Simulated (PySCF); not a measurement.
Continuum solvent and chemical shifts

Structure with atom numbers: `[O:1]=[C:2]([O:3][C:4](=[O:5])[C:6]([F:7])([F:8])[F:9])[C:10]([F:11])([F:12])[F:13]`.

GIAO PBE0/pcSseg-1 in PySCF on one PBE0-D3(BJ)/def2-SVP conformer, non-relativistic, equivalent nuclei averaged. Solvents enter as an IEF-PCM continuum (cyclohexane with ε = 2.0, chloroform with ε = 4.7, acetonitrile with ε = 35.7) around the gas-phase geometry. Shifts are referred to TMS, CFCl3 computed in the same medium.

In cyclohexane, δ in ppm: C2/C4 157.3, C6/C10 118.7, F7/F8/F9/F11/F12/F13 -86.8. Dipole moment 1.39 D.

Q: How does each δ change in the more polar media?

A: 
```tsv
atoms	environment	Δδ, chloroform	Δδ, acetonitrile
C2/C4	anhydride carbonyl carbon	+0.7	+1.4
C6/C10	CF3 carbon	+0.4	+0.7
F7/F8/F9/F11/F12/F13	fluorine of a CF3 group	+0.7	+1.3
```

Changes are relative to cyclohexane. The dipole moment becomes 1.52 D in chloroform, 1.63 D in acetonitrile.

Q: Which nuclei move most (in ppm), and what does the model miss?

A: C2/C4 (anhydride carbonyl carbon, +1.4 ppm) and F7/F8/F9/F11/F12/F13 (fluorine of a CF3 group, +1.3 ppm) in acetonitrile. A continuum only polarises the solute; specific hydrogen bonds, the anisotropy of aromatic solvents and changes of geometry or conformer are outside it.

Cost: 3 timed runs behind this (PBE0/pcSseg-1 NMR shielding; inputs of 13 atoms) took 40 to 44 s of wall time each, on one thread of Intel Xeon Platinum 8375C. The hosts were shared with other jobs.
